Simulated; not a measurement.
Start from `C=C(F)C(F)(F)F` and change one atom or group to get `F[C](F)(F)[SnH3]`.

PBE0-D4/def2-TZVP geometries, multiplicity 1.

Elements past krypton have def2 core potentials.

| property | `C=C(F)C(F)(F)F` |
| --- | --- |
| size of the dipole moment (PBE/def2-TZVPP) / D | 1.89 |
| HOMO energy (ωB97M-V/def2-TZVPP) / eV | -10.85 |
| LUMO energy (ωB97M-V/def2-TZVPP) / eV | 1.49 |
| LUMO energy (PBE/def2-TZVPP) / eV | -1.72 |
| HOMO–LUMO gap (PBE/def2-TZVPP) / eV | 5.50 |
| size of the dipole moment (ωB97M-V/def2-TZVPP) / D | 2.10 |

(1) What does the change do to each property? (Estimate.)

Results:

(1) Computed: 
```tsv
property	`F[C](F)(F)[SnH3]`	shift
size of the dipole moment (PBE/def2-TZVPP) / D	2.04	0.15
HOMO energy (ωB97M-V/def2-TZVPP) / eV	-11.08	-0.23
LUMO energy (ωB97M-V/def2-TZVPP) / eV	1.11	-0.38
LUMO energy (PBE/def2-TZVPP) / eV	-1.01	0.71
HOMO–LUMO gap (PBE/def2-TZVPP) / eV	6.42	0.92
size of the dipole moment (ωB97M-V/def2-TZVPP) / D	2.43	0.33
```

With PBE0 the HOMO falls by 0.30 eV and the LUMO rises by 0.43 eV, so the gap widens by about 0.73 eV. PBE moves the HOMO by -0.21 eV and ωB97M-V by -0.23 eV. The zero-point energy changes by -42.2 kJ/mol with -3 modes. Dipoles are sizes alone; their direction can turn.

Positive LUMOs are unbound, so they and the gaps depend on the basis.

Wall times of runs on species here (8 to 9 atoms): PBE0-D4/def2-TZVPP single point (2 runs), 2.4 to 2.5 s each; B97M-V/def2-TZVPP single point (2 runs), 6 s each; PBE0-D4/def2-TZVP relaxation (2 runs), 19 to 22 s each; PBE0-D4/def2-TZVP vibrational analysis (2 runs), 1.8 to 1.9 min each. They ran on 4 threads of Arm Neoverse V1 (where recorded). Some hosts were shared, so the times are rough. The program was a development build.
